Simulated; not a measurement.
Redistribution: C3H7Br + C4H11N → C3H9N + C4H9Br

Gas-phase species: C3H7Br (2-bromopropane) `CC(C)Br`, singlet; C4H11N (butylamine) `CCCCN`, singlet; C3H9N (isopropylamine) `CC(C)N`, singlet; C4H9Br (1-bromobutane) `CCCCBr`, singlet. The partners trade Br for NH2; both sit on C, so the bond types are kept.

Shapes, held fixed at every level: PBE0-D4/def2-TZVP. Flexible molecules stand in one conformer, not always the lowest. Programs: an electronic-structure code. Electronic energies: no zero-point or thermal term.

```tsv
level	kind	ΔE (kJ/mol)	less CCSD(T)/def2-TZVPP
HF/def2-TZVPP	Hartree–Fock	-6.9	-1.9
r2SCAN-D4/def2-TZVPP	meta-GGA	-4.5	+0.5
PBE0-D4/def2-TZVPP	global hybrid	-4.4	+0.6
wB97M-V/def2-TZVPP	range-separated hybrid	-4.6	+0.4
B2PLYP/def2-TZVPP	double hybrid	-5.3	-0.3
MP2/def2-TZVPP	perturbation theory	-4.3	+0.7
CCSD(T)/def2-TZVPP	coupled cluster or CI	-5.0	0.0
```

The highest level, CCSD(T)/def2-TZVPP, gives ΔE = -5.0 kJ/mol; the levels span -6.9 to -4.3. The column of differences is taken from that level and isn't an error. No measured value is set beside it here. Relativity is left out for Br. Outer-core shells of Br are correlated, in sets that cover them unevenly.

Run times: 23 timed runs behind this (inputs of 11 to 16 atoms) took 1.9 s to 3.1 min of wall time each (median 6 s), on 2 to 4 threads of various AMD EPYC, Arm Neoverse and Intel Xeon processors, plus one NVIDIA H100 GPU for 6 of the runs. The hosts and some GPUs were shared, and the program was a development build.
